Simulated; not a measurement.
A set of 12 reactions (group exchange), with CCSD(T)/CBS values in kJ/mol:

```tsv
reaction	ΔE
`[AlH2][S][SiH3]` + `CC1C[SiH2]1` → `CC1([SiH3])C[SiH2]1` + `[AlH2][SH]`	50.0
`C[SiH2]C1N=CO1` + `F[SiH2]F` → `C[SiH2][SiH](F)F` + `C1=NCO1`	8.6
`O[SiH2][CH2][ZnH]` + `CCOC(F)F` → `FC(F)[O][ZnH]` + `CCC[SiH2]O`	-95.0
`N[Si](O)(Cl)Br` + `[SbH2][I]` → `N[Si](O)(Cl)[SbH2]` + `BrI`	194.4
`C[CH2][AlH][SH]` + `C=C(C)CCC` → `C=C(C)C(CC)CC` + `[AlH2][SH]`	22.9
`FCCBS` + `COCS` → `COBS` + `FCCCS`	-153.2
`CCCBr` + `CCCCOC` → `CCCCOCCCC` + HBr	-9.0
`C=C([SiH3])Br` + `C=C(O)C=N` → `N=CC(O)=C[SiH3]` + `C=CBr`	29.9
`BOB(N)Cl` + `CCCCF` → `NB(Cl)CF` + `BOCCC`	155.4
`[CH3][Ge]([F])([F])[SiH3]` + CH₄ → `[CH3][Ge]([CH3])([F])[F]` + SiH₄	11.6
`O/[C]([AlH2])=C\Cl` + `CC1(O)C=C1` → `C[C]1([AlH2])C=C1` + `OC(O)=CCl`	33.0
`CB(O)CN` + `F[SiH2]C[SiH3]` → `C[SiH2]C[SiH2]F` + `NCBO`	-13.6
```

Calculated with an electronic-structure code (gas phase, PBE0-D4/def2-TZVP geometries, no zero-point term in ΔE). CBS: MP2 limit from def2 TZ/QZ plus the TZ coupled-cluster correction, frozen cores. This one scheme is used for every species. Functionals use def2-TZVPP. B3LYP here is the variant with VWN-RPA as its local correlation; programs differ in this. def2 core potentials past Kr. For Br, Ge, I, Sb outer-core shells are correlated without core-valence functions, which leaves a few kJ/mol of doubt a bond. Scalar relativity is left out up to krypton. Each species was taken in one conformer, which may not be the lowest.

**Question.** Give the mean, mean absolute and largest difference (level minus CCSD(T)/CBS, kJ/mol) for: PBE-D4, r2SCAN-D4, PBE0-D4, ωB97X-V, ωB97M-V, PBE, r2SCAN, PBE0, B3LYP, CCSD/def2-TZVPP, CCSD(T)/def2-TZVPP, HF/def2-QZVPP, MP2/def2-QZVPP, SCS-MP2/def2-QZVPP. (Best estimate.)

**Answer.** The calculation gave: 
```
             level  mean  mean absolute  largest
            PBE-D4  -0.3            8.2    -16.0
         r2SCAN-D4   2.0            4.0      7.3
           PBE0-D4   0.1            5.2    -13.7
           ωB97X-V  -0.7            2.5     -6.1
           ωB97M-V   0.1            2.1     -6.3
               PBE   1.2            9.7    -17.5
            r2SCAN   2.6            4.7      9.7
              PBE0   1.5            6.5    -15.1
             B3LYP   2.1            6.2     17.9
   CCSD/def2-TZVPP  -0.5            1.8     -4.7
CCSD(T)/def2-TZVPP  -0.8            1.7     -3.6
     HF/def2-QZVPP   3.5            8.3     21.6
    MP2/def2-QZVPP   1.0            4.3     12.4
SCS-MP2/def2-QZVPP   0.6            3.2      7.2
```

The largest T1 diagnostic in the set is 0.015, for `FC(F)[O][ZnH]` (customary mark 0.02).

CCSD(T)/CBS is a level of theory with its own doubt, and the functionals carry their triple-zeta basis error, so these figures describe this set and don't rank the functionals.

Wall times of runs on species here (2 to 27 atoms): PBE-D4/def2-TZVPP single point (47 runs), 0.3 to 8.1 s each on 2 to 5 threads, plus one NVIDIA H100 GPU for 4 of the runs; B97M-V/def2-TZVPP single point (32 runs), 1 to 28 s each on 2 to 5 threads, plus one NVIDIA H100 GPU for 4 of the runs; MP2/def2-QZVPP single point (37 runs), 3.8 to 58 s each on 2 to 5 threads, plus one NVIDIA H100 GPU for 6 of the runs; PBE0-D4/def2-TZVP vibrational analysis (28 runs), 1.7 s to 9.8 min each on 2 to 4 threads, plus one NVIDIA H100 GPU for one of the runs. They ran on various AMD EPYC, Arm Neoverse and Intel Xeon processors (where recorded). Some hosts and some GPUs were shared, so the times are rough. The program was a development build.
